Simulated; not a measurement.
Values are calculated unless marked as measured or tabulated.
Nd+, configuration [Kr] 4d10 4f4 5s1.5 5p6 6s1 5f0.5 (fractional occupations, a model configuration). Level of theory: Dirac Kohn-Sham, PBEsol, spin-unpolarised, spherical densities, point nucleus; open shells fill j = l - 1/2 first (a radial shooting solver on a logarithmic mesh with Libxc functionals).

Unscreened Slater integrals over Kohn-Sham orbitals (hartree). Large and small components are both included. Empty in this configuration: 4f7/2.

F0(5f5/2,5f5/2): 0.094472
F2(5f5/2,5f5/2): 0.051138
F4(5f5/2,5f5/2): 0.033817
F0(5f5/2,6s1/2): 0.11825
G3(5f5/2,6s1/2): 0.013822
F0(5f5/2,4f5/2): 0.12200
F2(5f5/2,4f5/2): 0.0054647
F4(5f5/2,4f5/2): 0.0015706
G0(5f5/2,4f5/2): 0.0018794
G2(5f5/2,4f5/2): 0.0015547
G4(5f5/2,4f5/2): 0.0010558
F0(5f5/2,5p3/2): 0.12088
F2(5f5/2,5p3/2): 0.0096910
G2(5f5/2,5p3/2): 0.00078212
G4(5f5/2,5p3/2): 0.00061594
F0(5f5/2,4f7/2): 0.12198
F2(5f5/2,4f7/2): 0.0055681
F4(5f5/2,4f7/2): 0.0015991
G2(5f5/2,4f7/2): 0.0015603
G4(5f5/2,4f7/2): 0.0010616
G6(5f5/2,4f7/2): 0.00078206
F0(6s1/2,6s1/2): 0.23889
F0(6s1/2,4f5/2): 0.30806
G3(6s1/2,4f5/2): 0.015228
F0(6s1/2,5p3/2): 0.29367
G1(6s1/2,5p3/2): 0.025803
F0(6s1/2,4f7/2): 0.30774
G3(6s1/2,4f7/2): 0.015594
F0(4f5/2,4f5/2): 0.89228
F2(4f5/2,4f5/2): 0.40831
F4(4f5/2,4f5/2): 0.25315
F0(4f5/2,5p3/2): 0.61092
F2(4f5/2,5p3/2): 0.22477
G2(4f5/2,5p3/2): 0.13254
G4(4f5/2,5p3/2): 0.099293
F0(4f5/2,4f7/2): 0.88657
F2(4f5/2,4f7/2): 0.40535
F4(4f5/2,4f7/2): 0.25124
G2(4f5/2,4f7/2): 0.40471
G4(4f5/2,4f7/2): 0.25087
G6(4f5/2,4f7/2): 0.17963
F0(5p3/2,5p3/2): 0.52181
F2(5p3/2,5p3/2): 0.28133
F0(5p3/2,4f7/2): 0.60903
F2(5p3/2,4f7/2): 0.22575
G2(5p3/2,4f7/2): 0.13462
G4(5p3/2,4f7/2): 0.10059
F0(4f7/2,4f7/2): 0.88094
F2(4f7/2,4f7/2): 0.40246
F4(4f7/2,4f7/2): 0.24939
F6(4f7/2,4f7/2): 0.17855

Time and hardware: the run behind this took 0.23 s (wall time) on one thread (processor not recorded).
